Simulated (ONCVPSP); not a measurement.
# Building the ONCV potential for terbium (Tb) (PBE, scalar-relativistic).

Input for ONCVPSP 4.0.1:

```
# ATOM AND REFERENCE CONFIGURATION
# atsym  z   nc   nv     iexc    psfile
  Tb 65.00    9    5        4      upf
#
#   n    l    f
    1    0    2.00
    2    0    2.00
    2    1    6.00
    3    0    2.00
    3    1    6.00
    3    2   10.00
    4    0    2.00
    4    1    6.00
    4    2   10.00
    4    3    9.00
    5    0    2.00
    5    1    6.00
    5    2    1.00
    6    0    1.00
#
# PSEUDOPOTENTIAL AND OPTIMIZATION
# lmax
    3
#
#   l,   rc,      ep,       ncon, nbas, qcut
    0    2.40    0.00    4    7    4.90
    1    2.45    0.00    3    8    5.40
    2    2.40    0.00    4    8    3.30
    3    0.80    0.00    4    8   24.30
#
# LOCAL POTENTIAL
# lloc, lpopt,  rc(5),   dvloc0
    3    5    0.80    0.00
#
# VANDERBILT-KLEINMAN-BYLANDER PROJECTORs
# l, nproj, debl
    0    2    3.70
    1    2    1.70
    2    2    3.20
    3    0    1.90
#
# MODEL CORE CHARGE
# icmod, fcfact, rcfact
    3    1.50    1.60
#
# LOG DERIVATIVE ANALYSIS
# epsh1, epsh2, depsh
   -3.00    5.00    0.02
#
# OUTPUT GRID
# rlmax, drl
    6.00    0.01
#
# TEST CONFIGURATIONS
# ncnf
    4
# nvcnf
#   n    l    f
    5
    4    3    9.00
    5    0    2.00
    5    1    6.00
    5    2    0.00
    6    0    2.00
#
    5
    4    3    9.00
    5    0    2.00
    5    1    6.00
    5    2    0.00
    6    0    1.00
#
    5
    4    3    9.00
    5    0    2.00
    5    1    6.00
    5    2    0.00
    6    0    0.00
#
    6
    4    3    9.00
    5    0    2.00
    5    1    6.00
    5    2    0.00
    6    0    0.00
    6    1    1.00
#
```

Command:

```bash
oncvpsp.x < Tb.dat > Tb.out
```

Resulting log (shortened: citation, most of the input echo, consistency checks and plot data are left out):

```
ONCVPSP  (Optimized Norm-Conservinng Vanderbilt PSeudopotential)
scalar-relativistic version 4.0.1

sratom123: lschfb convergence ERROR n,l,iter=   4   3   4
```

The run stopped because the all-electron bound-state solver failed for one shell.

The run took about 0.1 s on one core of a shared server CPU.
